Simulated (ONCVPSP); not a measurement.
**Building the ONCV potential for Dy (PBE, scalar-relativistic).**

ONCVPSP 4.0.1 input, shortened (lines: element, Z, core and valence counts, functional; n l f; lmax; l rc ep ncon nbas qcut; lloc lpopt rc5 dvloc0; l nproj debl; icmod fcfact rcfact), PBE, scalar-relativistic:

```
  Dy 66.00    9    4        4      upf
    1    0    2.00
    2    0    2.00
    2    1    6.00
    3    0    2.00
    3    1    6.00
    3    2   10.00
    4    0    2.00
    4    1    6.00
    4    2   10.00
    4    3   10.00
    5    0    2.00
    5    1    6.00
    6    0    2.00
    3
    0    2.25    0.00    5    8    5.40
    1    1.60    0.00    3    7    6.20
    2    1.80    0.02    3    6    6.40
    3    1.10    0.00    4    8   16.80
    3    5    1.10    0.00
    0    2    1.60
    1    1    1.10
    2    3    1.90
    3    0    0.40
    0    0.00    0.00
```

All-electron outer shells of the reference configuration (PBE, scalar-relativistic, ld1.x):

```csv
shell,level (eV),outermost node (bohr),outermost maximum (bohr)
5s,-48.92,0.63,1.16
5p,-25.35,0.67,1.33
6s,-3.75,1.57,3.48
4f,-3.11,–,0.54
```

**Question.** Does this generation succeed?

**Answer.** No. ONCVPSP 4.0.1 stopped with "sratom123: lschfb convergence ERROR n,l,iter= 4 3 4": the all-electron bound-state solver failed for one shell.

Run time: the ONCVPSP run behind this lasted 0.05 s of wall time on one thread (processor not recorded).
